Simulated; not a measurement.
Values are calculated unless marked as measured or tabulated.
Cm XIII, 84 electrons, occupied as [Hg] 5f1.75 6p2.25 (fractional occupations, a model configuration). Code: a radial shooting solver on a logarithmic mesh with Libxc functionals. Model: scalar-relativistic Kohn-Sham, PBE, spin-polarised, spherical densities, finite nucleus; open shells are filled with parallel spins first (spin-orbit coupling, left out, can overturn this in heavy ions); Fermi nuclear charge, rms radius 5.8153 fm.

Normalised radial functions P(r) = r R(r), r in bohr:

r	5p down	6s down	5f up
0.0006953	0.0037	0.0732	0.0000
0.001063	0.0073	0.0950	0.0000
0.001637	0.0144	0.1203	0.0000
0.002501	0.0280	0.1453	0.0000
0.003852	0.0541	0.1633	0.0000
0.005886	0.1008	0.1600	0.0000
0.009067	0.1808	0.1139	0.0001
0.01385	0.2942	0.0084	0.0007
0.02134	0.4123	-0.1453	0.0031
0.03261	0.4187	-0.2449	0.0124
0.05023	0.1345	-0.1203	0.0463
0.07676	-0.4011	0.2230	0.1424
0.1182	-0.5501	0.2903	0.3485
0.1807	0.2953	-0.2658	0.5832
0.2783	0.8259	-0.3466	0.5140
0.4286	-0.4999	0.5602	-0.1596
0.655	-1.4729	0.2320	-0.9655
1.009	-0.7206	-1.0418	-1.0670
1.542	-0.0950	-0.8007	-0.5077
2.375	-0.0021	-0.1257	-0.0797
3.629	0.0000	-0.0029	-0.0025

5p down: eigenvalue -445.04 eV, 3 radial nodes at r = 0.0564, 0.161, 0.379 bohr, <r> = 0.682 bohr, 90 % of the charge inside 0.965 bohr. 6s down: eigenvalue -227.94 eV, 5 radial nodes at r = 0.0142, 0.0591, 0.152, 0.332, 0.704 bohr, <r> = 1.20 bohr, 90 % of the charge inside 1.66 bohr. 5f up: eigenvalue -192.60 eV, 1 radial node at r = 0.396 bohr, <r> = 0.961 bohr, 90 % of the charge inside 1.42 bohr.

The run behind this took 0.4 s on one thread of Arm Neoverse N1. The host was shared, so the time is rough.
